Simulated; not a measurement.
Computed with an electronic-structure code on PBE0-D4/def2-TZVP structures; ΔE is electronic, products minus reactants. CBS: MP2 limit from def2 TZ/QZ plus the TZ coupled-cluster correction, frozen cores. DFT in def2-TZVPP. B3LYP here is the variant with VWN-RPA as its local correlation; programs differ in this. For Ge outer-core shells are correlated without core-valence functions, which leaves a few kJ/mol of doubt a bond. Scalar relativity is left out up to krypton.

Consider the ligand exchange at a Ge–C bond: `[GeH3][CH]1C=N1` + `[OH][GeH3]` → `[GeH3][O][GeH3]` + `C1=NC1`.

`[GeH3][CH]1C=N1`:

```xyz
9

Ge    0.824   -0.573    0.857
C    -0.693   -0.125   -0.286
C    -0.777    1.099   -1.055
N    -0.434    0.155   -1.788
H     1.240   -2.038    0.645
H     1.996    0.356    0.504
H     0.439   -0.379    2.336
H    -1.622   -0.658   -0.088
H    -0.974    2.162   -1.124
```

`[OH][GeH3]`:

Cartesian coordinates in Å:
```
O -1.068 -0.658 -0.556
Ge 0.232 0.186 0.324
H -0.877 -0.759 -1.490
H -0.264 0.241 1.771
H 0.429 1.599 -0.258
H 1.547 -0.609 0.208
```

`[GeH3][O][GeH3]`:

```xyz
9

Ge    1.286    0.264    0.898
O    -0.466    0.098    0.683
Ge   -1.340   -0.252   -0.819
H     1.975   -1.054    0.491
H     1.495    0.564    2.387
H     1.799    1.420    0.017
H    -2.825   -0.286   -0.438
H    -0.874   -1.613   -1.373
H    -1.051    0.860   -1.846
```

`C1=NC1`:

Z-matrix (Å, degrees):
```
C
N 1 1.527
C 1 1.442 2 49.5
H 1 1.086 2 116.4 3 -108.9
H 1 1.086 2 116.4 3 108.8
H 3 1.082 1 152.1 2 -180.0
```

```json
{"level": "LDA (SPW92)", "ΔE (kcal/mol)": "-9.7", "difference from CCSD(T)/CBS": "2.4"}
{"level": "revPBE-D4", "ΔE (kcal/mol)": "-10.4", "difference from CCSD(T)/CBS": "1.7"}
{"level": "PBE0-D4", "ΔE (kcal/mol)": "-11.4", "difference from CCSD(T)/CBS": "0.7"}
{"level": "B3LYP-D4", "ΔE (kcal/mol)": "-13.0", "difference from CCSD(T)/CBS": "-0.9"}
{"level": "r2SCAN0-D4", "ΔE (kcal/mol)": "-12.8", "difference from CCSD(T)/CBS": "-0.7"}
{"level": "r2SCAN", "ΔE (kcal/mol)": "-12.5", "difference from CCSD(T)/CBS": "-0.4"}
{"level": "r2SCANh", "ΔE (kcal/mol)": "-12.6", "difference from CCSD(T)/CBS": "-0.5"}
{"level": "BHLYP", "ΔE (kcal/mol)": "-14.7", "difference from CCSD(T)/CBS": "-2.6"}
{"level": "MP2/def2-SVP", "ΔE (kcal/mol)": "-15.2", "difference from CCSD(T)/CBS": "-3.1"}
{"level": "HF/def2-TZVPP", "ΔE (kcal/mol)": "-17.6", "difference from CCSD(T)/CBS": "-5.5"}
{"level": "CCSD(T)/CBS", "ΔE (kcal/mol)": "-12.1", "difference from CCSD(T)/CBS": "0"}
```

Largest T1 diagnostic among the species: 0.012.

From PBE to PBE0 (25 % exact exchange), in def2-TZVPP and without D4, ΔE moves by −0.9 kcal/mol. Leaving LDA and LC-ωPBE aside and taking each functional with its dispersion term where it has one, the values, not all of them listed here, spread over 4.4 kcal/mol, from BHLYP-D4 to revPBE-D4. LDA lies +0.8 kcal/mol from PBE without D4.

CCSD(T)/CBS has its own doubt, a few kJ/mol and more with outer-core shells, so smaller differences from it don't rank the levels.

Wall-clock times of runs on species here (6 to 9 atoms): revPBE-D4/def2-TZVPP single point (4 runs), 0.35 to 2.8 s each; LC-wPBE/def2-TZVPP single point (4 runs), 0.4 to 3.6 s each; BHLYP-D4/def2-TZVPP single point (4 runs), 0.45 to 4.3 s each; r2SCAN0-D4/def2-TZVPP single point (4 runs), 0.7 to 7 s each; PBE0-D4/def2-TZVP relaxation (4 runs), 2.2 to 54 s each; PBE0-D4/def2-TZVP vibrational analysis (4 runs), 11 s to 3 min each. They ran on 2 to 4 threads of Arm Neoverse V1 or Intel Xeon 6975P-C. The hosts were shared, and the program was a development build.
